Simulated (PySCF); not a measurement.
PySCF input (CCSD(T)/cc-pVDZ):

```python
from pyscf import gto, scf, mp, cc as ccmod

mol = gto.M(
    atom='''
    C     0.49340060   -0.59685356    0.01157239
    C    -0.79925408   -0.33162174    0.07436030
    F    -1.72376420   -1.26740236    0.19996887
    F    -1.34397049    0.86328454    0.02315194
    Cl    1.68238799    0.63658921   -0.15211773
    H     0.84413723   -1.61410440    0.06231804
    ''',
    basis='cc-pvdz',
    charge=0,
    spin=0,
    verbose=4,
)

mf = scf.RHF(mol)
mf.conv_tol = 1e-10
mf.max_cycle = 100
mf.kernel()
mp2 = mp.MP2(mf, frozen=9).run()
cc = ccmod.CCSD(mf, frozen=9)
cc.max_cycle = 100
cc.kernel()
et = cc.ccsd_t()
print(f'E(CCSD(T)) = {cc.e_tot + et:.9f}')
```

Output:

```
PySCF version 2.14.0

[INPUT] verbose = 4
[INPUT] num. atoms = 6
[INPUT] num. electrons = 48
[INPUT] charge = 0
[INPUT] spin (= nelec alpha-beta = 2S) = 0
[INPUT] symmetry False subgroup None
[INPUT] Mole.unit = angstrom
[INPUT] Symbol           X                Y                Z      unit          X                Y                Z       unit  Magmom
[INPUT]  1 C      0.493400600000  -0.596853560000   0.011572390000 AA    0.932392003696  -1.127889764872   0.021868647707 Bohr   0.0
[INPUT]  2 C     -0.799254080000  -0.331621740000   0.074360300000 AA   -1.510371315141  -0.626674265552   0.140520601540 Bohr   0.0
[INPUT]  3 F     -1.723764200000  -1.267402360000   0.199968870000 AA   -3.257442241330  -2.395043350027   0.377886397739 Bohr   0.0
[INPUT]  4 F     -1.343970490000   0.863284540000   0.023151940000 AA   -2.539736145598   1.631371348171   0.043750825852 Bohr   0.0
[INPUT]  5 Cl     1.682387990000   0.636589210000  -0.152117730000 AA    3.179252536358   1.202979260753  -0.287460848391 Bohr   0.0
[INPUT]  6 H      0.844137230000  -1.614104400000   0.062318040000 AA    1.595188176249  -3.050215252455   0.117764028220 Bohr   0.0

nuclear repulsion = 212.328152618789
number of shells = 28
number of NR pGTOs = 152
number of NR cGTOs = 79
basis = cc-pvdz
ecp = {}

******** <class 'pyscf.scf.hf.RHF'> ********
method = RHF
initial guess = minao
damping factor = 0
level_shift factor = 0
DIIS = <class 'pyscf.scf.diis.CDIIS'>
diis_start_cycle = 1
diis_space = 8
diis_damp = 0
SCF conv_tol = 1e-10
SCF conv_tol_grad = None
SCF max_cycles = 100
direct_scf = True
direct_scf_tol = 1e-13
Set gradient conv threshold to 1e-05
Initial guess from minao.
init E= -735.602356174635
  HOMO = -0.200565242954484  LUMO = 0.0879033480554554  gap/eV = 7.84963
cycle= 1 E= -734.537239617336  delta_E= 1.07  |g|= 0.756  |ddm|= 2.41
  HOMO = -0.426305797286813  LUMO = 0.0586466567909678  gap/eV = 13.19623
cycle= 2 E= -734.629634152453  delta_E= -0.0924  |g|= 0.442  |ddm|= 0.844
  HOMO = -0.383133600302631  LUMO = 0.157366831806635  gap/eV = 14.70777
cycle= 3 E= -734.666878417027  delta_E= -0.0372  |g|= 0.0594  |ddm|= 0.306
  HOMO = -0.379027168340298  LUMO = 0.166893702693626  gap/eV = 14.85526
cycle= 4 E= -734.668019881967  delta_E= -0.00114  |g|= 0.0183  |ddm|= 0.0722
  HOMO = -0.38127371388167  LUMO = 0.164482270803488  gap/eV = 14.85078
cycle= 5 E= -734.668158396575  delta_E= -0.000139  |g|= 0.00509  |ddm|= 0.0282
  HOMO = -0.381261301176319  LUMO = 0.164864139107078  gap/eV = 14.86083
cycle= 6 E= -734.668173274654  delta_E= -1.49e-05  |g|= 0.00147  |ddm|= 0.0107
  HOMO = -0.381051353613434  LUMO = 0.165085765348302  gap/eV = 14.86115
cycle= 7 E= -734.668174872488  delta_E= -1.6e-06  |g|= 0.000616  |ddm|= 0.00374
  HOMO = -0.381094628457571  LUMO = 0.165078159257688  gap/eV = 14.86212
cycle= 8 E= -734.668175024658  delta_E= -1.52e-07  |g|= 0.000162  |ddm|= 0.00101
  HOMO = -0.381084099025663  LUMO = 0.165101433472327  gap/eV = 14.86247
cycle= 9 E= -734.668175041826  delta_E= -1.72e-08  |g|= 6.28e-05  |ddm|= 0.000359
  HOMO = -0.381084574524853  LUMO = 0.165099504894762  gap/eV = 14.86243
cycle= 10 E= -734.668175043995  delta_E= -2.17e-09  |g|= 1.62e-05  |ddm|= 0.000124
  HOMO = -0.381086852078705  LUMO = 0.165097877093316  gap/eV = 14.86244
cycle= 11 E= -734.668175044183  delta_E= -1.88e-10  |g|= 3.75e-06  |ddm|= 4.04e-05
  HOMO = -0.381086427312036  LUMO = 0.165098361759135  gap/eV = 14.86245
cycle= 12 E= -734.668175044191  delta_E= -7.96e-12  |g|= 1.3e-06  |ddm|= 7.66e-06
  HOMO = -0.381086622136459  LUMO = 0.165098103324003  gap/eV = 14.86244
Extra cycle  E= -734.66817504419  delta_E= 6.82e-13  |g|= 7.55e-07  |ddm|= 1.53e-06
converged SCF energy = -734.66817504419

******** <class 'pyscf.mp.mp2.RMP2'> ********
nocc = 15, nmo = 70
frozen orbitals 9
E(RMP2) = -735.430495324297  E_corr = -0.762320280106867
E(SCS-RMP2) = -735.40387806355  E_corr = -0.735703019359554
E_corr(same-spin) = -0.206632288579254
E_corr(oppo-spin) = -0.555687991527613

******** <class 'pyscf.cc.ccsd.CCSD'> ********
CC2 = 0
CCSD nocc = 15, nmo = 70
frozen orbitals 9
max_cycle = 100
direct = 0
conv_tol = 1e-07
conv_tol_normt = 1e-05
diis_space = 6
diis_start_cycle = 0
diis_start_energy_diff = 1e+09
Init t2, MP2 energy = -735.430495303827  E_corr(MP2) -0.762320259636543
Init E_corr(CCSD) = -0.762320259636678
cycle = 1  E_corr(CCSD) = -0.768563353381582  dE = -0.00624309374  norm(t1,t2) = 0.0674723
cycle = 2  E_corr(CCSD) = -0.786390888004008  dE = -0.0178275346  norm(t1,t2) = 0.0228406
cycle = 3  E_corr(CCSD) = -0.786790910153453  dE = -0.000400022149  norm(t1,t2) = 0.0118876
cycle = 4  E_corr(CCSD) = -0.789536959421219  dE = -0.00274604927  norm(t1,t2) = 0.00464276
cycle = 5  E_corr(CCSD) = -0.789590296751361  dE = -5.33373301e-05  norm(t1,t2) = 0.000932809
cycle = 6  E_corr(CCSD) = -0.789475308485625  dE = 0.000114988266  norm(t1,t2) = 0.000338073
cycle = 7  E_corr(CCSD) = -0.789465158143899  dE = 1.01503417e-05  norm(t1,t2) = 7.10507e-05
cycle = 8  E_corr(CCSD) = -0.789468712074957  dE = -3.55393106e-06  norm(t1,t2) = 2.86135e-05
cycle = 9  E_corr(CCSD) = -0.7894697590115  dE = -1.04693654e-06  norm(t1,t2) = 1.33606e-05
cycle = 10  E_corr(CCSD) = -0.789469800594653  dE = -4.15831536e-08  norm(t1,t2) = 4.10402e-06
CCSD converged
E(CCSD) = -735.4576448447848  E_corr = -0.7894698005946532
CCSD(T) correction = -0.0208191706000438
E(CCSD(T)) = -735.478464015
```
